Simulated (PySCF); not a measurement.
Cost against size for one kind of job: PBE0-D3(BJ)/def2-SVP geometry optimisation, gas phase in PySCF 2.14.0; work: geometry optimisation from a GFN2-xTB start shaken at random. Hardware: one thread, Arm Neoverse V1 (aarch64) (shared host). Other jobs ran on the host; a repeat could differ by tens of per cent or more. Peak memory is the resident size of the whole Python process, interpreter and libraries included.

| species (SMILES) | atoms | electrons | basis functions | SCF cycles | gradient evaluations | wall time | peak memory |
| --- | --- | --- | --- | --- | --- | --- | --- |
| BN1C[C@@H]1C | 13 | 38 | 110 | 61 | 11 | 38 s | 0.49 GiB |
| [PH2][GeH]1[CH2]C[CH2]1 | 14 | 74 | 137 | 37 | 6 | 54 s | 0.53 GiB |
| ClB(Cl)C1=C[CH2][GeH2][CH2]1 | 15 | 102 | 173 | 45 | 7 | ? | ? |
| C=CC1=CC=C(C)[P@H]1=[Se] | 18 | 100 | 193 | 64 | 9 | 3.5 min | 0.91 GiB |
| C[N](C)[AlH2-][N+](C)(C)C | 25 | 74 | 201 | 54 | 9 | 3.3 min | 1.0 GiB |
| C[c-]12->[Nb+2]3456789([I])([I])(<-[cH]([cH]->3[cH]->41)[cH]->52)<-[cH]1[cH]->6[cH]->7[c-]->8(C)[cH]->91 (doublet state) | 29 | 233 | 321 | 135 | 16 | 85 min | 2.1 GiB |

Problem. Estimate the withheld figures.

Solution. `ClB(Cl)C1=C[CH2][GeH2][CH2]1`: 2.1 min, 0.80 GiB.

Problem. With all rows, how does the wall time grow with the number of basis functions N?

Solution. A straight line through log(time) against log(N) has slope 4.6 between N = 110 and 321, and the rows scatter about it by a factor of about 1.7 (standard error of the fit). This is a fit to these rows, whose iteration counts differ, not the method's formal scaling.

Problem. Which species took longest, and how many times the shortest run?

Solution. `C[c-]12->[Nb+2]3456789([I])([I])(<-[cH]([cH]->3[cH]->41)[cH]->52)<-[cH]1[cH]->6[cH]->7[c-]->8(C)[cH]->91`, at 85 min: about 130 times the shortest (38 s).
